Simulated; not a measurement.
Reaction (ligand exchange at a B–C bond): `C=CBBr` + HBr → `BrBBr` + ethylene

Calculated with an electronic-structure code (gas phase, PBE0-D4/def2-TZVP geometries, no zero-point term in ΔE). CBS: MP2 limit from def2 TZ/QZ plus the TZ coupled-cluster correction, frozen cores. This one scheme is used for every species. DFT in def2-TZVPP. For Br outer-core shells are correlated without core-valence functions, which leaves a few kJ/mol of doubt a bond. Scalar relativity is left out up to krypton. Each species was taken in one conformer, which may not be the lowest.

**Question.** Is it downhill or uphill in electronic energy at CCSD(T)/CBS, and by how much? (Best estimate.)

**Answer.** The program gave: Downhill: ΔE = -11.7 kcal/mol.

**Question.** What do these levels give: B97M-V, BHLYP-D4, CAM-B3LYP-D4, r2SCAN, PBE0, r2SCAN0, RPA@PBE/def2-TZVPP, MP2/def2-SVP, CCSD(T)/def2-SVP, HF/def2-TZVPP, SCS-MP2/def2-TZVPP, CCSD(T)/def2-TZVPP? (Best estimate.)

**Answer.** The program gave: B97M-V -10.1, BHLYP-D4 -10.3, CAM-B3LYP-D4 -10.0, r2SCAN -11.2, PBE0 -11.0, r2SCAN0 -11.1, RPA@PBE/def2-TZVPP -11.0, MP2/def2-SVP -11.5, CCSD(T)/def2-SVP -11.2, HF/def2-TZVPP -10.0, SCS-MP2/def2-TZVPP -11.5, CCSD(T)/def2-TZVPP -11.1 kcal/mol.

**Question.** What do rigid-rotor, harmonic-oscillator terms from PBE0-D4/def2-TZVP frequencies (298.15 K, 1 bar) make of the CCSD(T)/CBS value? (An estimate is asked.)

**Answer.** The program gave: ΔZPE = +1.8 kcal/mol, ΔH = -10.3 kcal/mol, ΔS = 2 J/(mol·K), ΔG = -10.4 kcal/mol.

Largest T1 diagnostic among the species: 0.011.

In def2-TZVPP, CCSD(T) changes the Hartree–Fock value by −1.1 kcal/mol (the triples alone add −0.1 kcal/mol) and MP2 changes it by −1.8 kcal/mol. Leaving LDA and LC-ωPBE aside and taking each functional with its dispersion term where it has one, the values, not all of them listed here, spread over 1.3 kcal/mol, from PBE-QIDH to CAM-B3LYP-D4. LDA lies +1.1 kcal/mol from PBE without D4.

Wall-clock times of runs on species here (2 to 8 atoms): PBE0-D4/def2-TZVPP single point (4 runs), 0.5 to 3.2 s each; BHLYP-D4/def2-TZVPP single point (4 runs), 0.4 to 3.5 s each; CCSD(T)/def2-SVP single point (4 runs), 0.35 to 5.5 s each; B3LYP-D4/def2-TZVPP single point (4 runs), 0.55 to 4.8 s each; PBE0-D4/def2-TZVP relaxation (4 runs), 2.5 to 19 s each; PBE0-D4/def2-TZVP vibrational analysis (4 runs), 3.5 s to 2.4 min each. They ran on 2 to 4 threads of various AMD EPYC, Arm Neoverse and Intel Xeon processors. The hosts were shared, so the times are rough. The program was a development build.
